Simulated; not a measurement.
Values are calculated unless marked as measured or tabulated.
Zn, 30 electrons, occupied as [Ar] 3d10 4s1.5 4p0.5 (fractional occupations, a model configuration).

Level of theory: Dirac Kohn-Sham, PBE, spin-unpolarised, spherical densities, point nucleus; open shells fill j = l - 1/2 first (a radial shooting solver on a logarithmic mesh with Libxc functionals).

Energy parts (eV):
total: -48871.476
kinetic: 49779.473
electron-nucleus: -117871.523
Hartree: 21167.207
exchange-correlation: -1946.633

Orbitals (lengths in bohr, moments of r in powers of bohr; r(90%) holds 90 % of the orbital's charge):
orbital  occ.  eigenvalue (eV)     <r^2>       <r^4>  r(90%)
1s1/2       2        -9524.338  0.003405  0.00002983  0.0899
2s1/2       2        -1159.016   0.06030    0.006324   0.350
2p1/2       2        -1020.785   0.04717    0.004511   0.321
2p3/2       4        -996.9119   0.04869    0.004779   0.326
3s1/2       2        -130.3562    0.5362      0.4697    1.02
3p1/2       2         -86.6063    0.5895      0.6174    1.09
3p3/2       4         -83.5433    0.6077      0.6571    1.11
3d3/2       4         -11.4970     1.103       3.742    1.59
3d5/2       6         -11.1397     1.126       3.924    1.61
4s1/2     1.5          -6.7293     7.964       113.9    4.02
4p1/2     0.5          -1.6889     20.56       892.7    6.70
4p3/2       0          -1.6216     21.39       965.7    6.83

The highest occupied level is 4p1/2 at -1.689 eV. Summed over all electrons, <r^2> = 38.49 bohr^2, which gives a Langevin (diamagnetic) susceptibility term of -30.5 x 10^-6 cm^3/mol.

The calculation behind this needed 0.19 s of wall time on one thread (processor not recorded).
